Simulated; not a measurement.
Reaction (formal exchange of groups at the Si–Cl bond): `B[SiH](C)Cl` + `C=C(F)B[SiH3]` → `B[SiH](C)B[SiH3]` + `C=C(F)Cl`

Isolated molecules relaxed with PBE0-D4/def2-TZVP; ΔE leaves out vibrations. CCSD(T)/CBS adds triple-zeta CCSD(T) − MP2 to the extrapolated MP2 energy (def2 sets, frozen cores). DFT in def2-TZVPP. Each species was taken in one conformer, which may not be the lowest.

`B[SiH](C)Cl`:

Z-matrix (Å, degrees):
```
Si
C 1 1.861
Cl 1 2.089 2 109.2
B 1 2.000 2 118.1 3 106.8
H 1 1.487 2 109.9 3 -116.7
H 2 1.094 1 110.0 3 -179.4
H 2 1.092 1 110.8 3 -59.7
H 2 1.092 1 110.9 3 61.1
H 4 1.195 1 121.3 2 158.2
H 4 1.196 1 120.1 2 -29.1
```

`C=C(F)B[SiH3]`:

Z-matrix (Å, degrees):
```
Si
B 1 2.014
H 1 1.488 2 113.1
H 1 1.491 2 109.8 3 -121.0
H 1 1.491 2 109.6 3 120.8
C 2 1.535 1 121.4 3 179.5
H 2 1.195 1 123.0 3 -0.6
F 6 1.354 2 118.1 1 -0.1
C 6 1.335 2 124.3 1 179.9
H 9 1.081 6 119.0 2 0.0
H 9 1.085 6 122.1 2 -180.0
```

`B[SiH](C)B[SiH3]`:

Cartesian coordinates in Å:
```
B 0.042 0.432 -2.290
Si 0.754 0.807 -0.452
C 1.964 -0.476 0.201
B -1.002 0.874 0.515
Si -1.749 -0.680 1.536
H -0.419 1.312 -2.955
H 0.003 -0.681 -2.730
H 1.366 2.171 -0.424
H 1.519 -1.473 0.162
H 2.238 -0.270 1.238
H 2.880 -0.491 -0.393
H -1.689 1.841 0.356
H -0.711 -1.550 2.155
H -2.744 -0.319 2.584
H -2.452 -1.497 0.498
```

`C=C(F)Cl`:

Cartesian coordinates in Å:
```
C -0.422 0.531 -0.354
C 0.367 -0.342 0.239
F 1.681 -0.190 0.303
Cl -0.144 -1.780 1.008
H 0.007 1.411 -0.812
H -1.489 0.370 -0.384
```

```tsv
species	PBE-D4 energy (Eh)
`B[SiH](C)Cl`	-815.88280
`C=C(F)B[SiH3]`	-493.64766
`B[SiH](C)B[SiH3]`	-672.32479
`C=C(F)Cl`	-637.13831
```

(1) Work out ΔE.

Largest T1 diagnostic among the species: 0.015.

Answers

(1) ΔE = (-672.32479) + (-637.13831) − (-815.88280) − (-493.64766) = 0.06736 Eh = +176.9 kJ/mol. CCSD(T)/CBS gives +201.1 kJ/mol.

From PBE to PBE0 (25 % exact exchange), in def2-TZVPP and without D4, ΔE moves by +10.7 kJ/mol. In def2-TZVPP, CCSD(T) changes the Hartree–Fock value by −30.5 kJ/mol (the triples alone add −4.0 kJ/mol) and MP2 changes it by −21.4 kJ/mol.

Wall times of runs on species here (6 to 15 atoms): PBE-D4/def2-TZVPP single point (4 runs), 1 to 3.5 s each; PBE0-D4/def2-TZVPP single point (4 runs), 1 to 4.1 s each; PBE0-D4/def2-TZVP relaxation (4 runs), 10 to 86 s each; CCSD(T)/def2-TZVPP single point (4 runs), 21 s to 8.3 min each; PBE0-D4/def2-TZVP vibrational analysis (3 runs), 52 s to 2.7 min each. They ran on 2 to 4 threads of various AMD EPYC, Arm Neoverse and Intel Xeon processors (where recorded). Some hosts were shared, and the program was a development build.
